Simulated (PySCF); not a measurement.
MdO₂⁻, triplet: data card

These are results of UPBE in PySCF with Md Stuttgart RSC 1997 with ECP60, O def2-SVP; scalar-relativistic core potentials, no spin–orbit coupling; density-fitted integrals, not measurements.

The structure is a minimum.

Coordinates in bohr (charge -1 multiplicity 3):
```
Md    0.0000    0.0000   -0.2270
O     3.0109    0.0000    1.7962
O    -3.0109    0.0000    1.7962
```

```json
{
  "Point group": "C2v",
  "Bond lengths": "Md–O 1.920 Å (×2)",
  "Bond angles": "O–Md–O 112.2°",
  "Entropy at 298.15 K and 1 bar (electronic part: spin only)": "297.2 J/(mol K)",
  "Heat capacity Cp at 298.15 K": "49.5 J/(mol K)",
  "Principal polarisabilities": "1323.9, 1688.0, 2231.2 bohr³",
  "Enthalpy at 298.15 K above 0 K": "12.28 kJ/mol",
  "Highest occupied level (β)": "0.71 eV",
  "Zero-point energy": "8.4 kJ/mol",
  "Lowest empty level (β)": "0.99 eV",
  "Principal quadrupole moments (Buckingham, traceless) about the centre of mass": "-38.76, 5.79, 32.97 D Å",
  "Spin squared ⟨S²⟩": "2.263",
  "Rotational symmetry number": "2",
  "Dipole moment about the centre of mass": "0.01 D",
  "Rotational constants": "0.5167, 0.2076, 0.1481 cm⁻¹"
}
```

Harmonic modes (masses in u: Md 258.098, O 15.995):
```
symmetry  ω (cm⁻¹)  IR (km/mol)  μ (u)
      a1       180          1.3  17.08
      b2       588         83.1  17.27
      a1       637          912  16.66
```

In C2v the vibrations span 2a1 + b2. Here b1 is antisymmetric to the molecular plane and b2 lies in it.

Charges (e):
```tsv
atom	Mulliken	Löwdin	polar tensor	spin (Mulliken)	Mayer order to Md1
Md1	0.07	-0.47	0.63	1.05	–
O2,3	-0.53	-0.26	-0.82	0.47	2.01
```

Mulliken populations on Md1 (electrons outside its core potential): s 4.62, p 12.26, d 11.52, f 12.54.

The determinant is spin-contaminated (⟨S²⟩ = 2.26, pure value 2.00). The highest occupied level lies above zero, a sign of self-interaction error or too small a basis; response properties are unreliable. Other isomers or separated fragments may lie lower. With open d or f shells other occupations or spin states may lie lower. The pruned grid is coarse for the open f shell: energies are uncertain by about 2 kJ/mol and soft modes are noisy. The lowest empty level of this anion is unbound, so it and the gap depend on the basis. The basis has no diffuse functions, which an anion would want. Spin–orbit coupling, left out here, can matter for elements this heavy.

The final relaxation and frequency run took roughly 8 core-minutes on a shared host.
